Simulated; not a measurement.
Results of a calculation; reference values are marked as such.
Species: Cm II. Configuration: [Rn] 5f7 7s1 7p1 (not the ground configuration). Level of theory: scalar-relativistic Kohn-Sham, BLYP, spin-polarised, spherical densities, finite nucleus; open shells are filled with parallel spins first (spin-orbit coupling, left out, can overturn this in heavy ions); Fermi nuclear charge, rms radius 5.8153 fm (a radial shooting solver on a logarithmic mesh with Libxc functionals).

Local quantities along the radius. ELF = 1/(1 + alpha^2) is the electron localisation function; alpha = (tau - tau_W)/tau_unif compares the Pauli kinetic energy density with that of the uniform gas (summed over spins). tau is taken from the large components.

```
   r/bohr * ELF (the largest magnitude, 1, reaches the edge; | marks zero)
 0.001003 |                                                      *
 0.001393 |                                                      *
 0.001918 |                                                      *
 0.002663 |                                                      *
 0.003667 |                                                      *
 0.005091 |                                                     *
 0.007011 |                                                    *
 0.009733 |                                            *
   0.0134 |                           *
  0.01861 |                  *
  0.02562 |                            *
  0.03557 |                                        *
  0.04898 |                                  *
    0.068 |                   *
  0.09364 |                              *
     0.13 |                                    *
    0.179 |                 *
   0.2485 |                                *
   0.3422 |                                    *
   0.4751 |                *
   0.6542 |                                 *
   0.9082 |                           *
    1.251 |                         *
    1.736 |                             *
    2.391 |            *
    3.319 |              *
    4.571 |                                *
    6.345 |               *
    8.738 | *
    12.13 *
```

On this mesh the ELF has minima near r = 0.019, 0.068, 0.18, 0.48, 1.1, 2.8 bohr, which separate the shells, and maxima near 0.036 (0.74), 0.11 (0.69), 0.29 (0.71), 0.77 (0.63), 1.7 (0.55), 4.6 (0.59).

Timing: the run behind this took 0.35 s of wall time on one thread of Arm Neoverse V2. The host was shared, so the time is rough.
